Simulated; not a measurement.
Reactions of CH$_{8}$GeOSSi, SMILES `CO[SiH2][S][GeH3]`.

Calculated with an electronic-structure code (gas phase, PBE0-D4/def2-TZVP geometries, no zero-point term in ΔE). CCSD(T)/CBS is the MP2 limit (def2-TZVPP, def2-QZVPP) plus CCSD(T) − MP2 in def2-TZVPP, frozen cores. This one scheme is used for every species. Elements past krypton have def2 core potentials. For Ge, In outer-core shells are correlated without core-valence functions, which leaves a few kJ/mol of doubt a bond. Scalar relativity is left out up to krypton. One conformer a species, not always the lowest.

Problem. Order these by ΔE at CCSD(T)/CBS, lowest first. (Best estimate.)
A. `CO[SiH2][S][GeH3]` + `C[O][Al]([OH])[F]` → `C[O][Al]([F])[O]C` + `O[SiH2][S][GeH3]`
B. `CO[SiH2][S][GeH3]` + H–F → `CO[SiH2]F` + `[SH][GeH3]`
C. `CO[SiH2][S][GeH3]` + `CCO` → `CCO[SiH2]OC` + `[SH][GeH3]`
D. `CO[SiH2][S][GeH3]` + HCl → `[Cl][GeH3]` + `CO[SiH2]S`
E. `CO[SiH2][S][GeH3]` + `C[NH][InH2]` → `C[N]([GeH3])[InH2]` + `CO[SiH2]S`
F. `CO[SiH2][S][GeH3]` + `N[SiH2]S` → `N[SiH2][S][GeH3]` + `CO[SiH2]S`

Solution. B (-0.81 eV), C (-0.42 eV), D (-0.14 eV), F (+0.01 eV), A (+0.12 eV), E (+0.42 eV).

Largest T1 diagnostic: 0.016, for `C[NH][InH2]`.

Wall-clock times of runs on species here: PBE0-D4/def2-TZVP vibrational analysis (14 runs), 1.2 s to 6.4 min each. They ran on 2 to 4 threads of various AMD EPYC and Arm Neoverse processors (where recorded), plus one NVIDIA H100 GPU for 3 of the runs. Some shared hosts and GPUs; development build.
